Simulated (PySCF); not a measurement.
**Correlation energy of Ga⁺ (gallium, charge +1)**

[Ar] 3d10 4s1 4p1, high-spin 3P determinant (an excited configuration). Calculation: PySCF 2.14, in def2-TZVPPD (7s5p5d1f, 54 functions); no relativity, point nucleus. Frozen: [Ne]; 20 electrons correlated.

```tsv
level	correlation energy (mhartree)
CCSD	-253.27
(T)	-6.60
CCSD(T)	-259.87
```

Diagnostics: T1 = 0.0088, D1 = 0.0190, largest double amplitude 0.026.

Cost of the coupled-cluster step: about 16 core-seconds, for 20 correlated electrons.

This basis was not built for core-valence correlation, so the inner-shell part is incomplete.
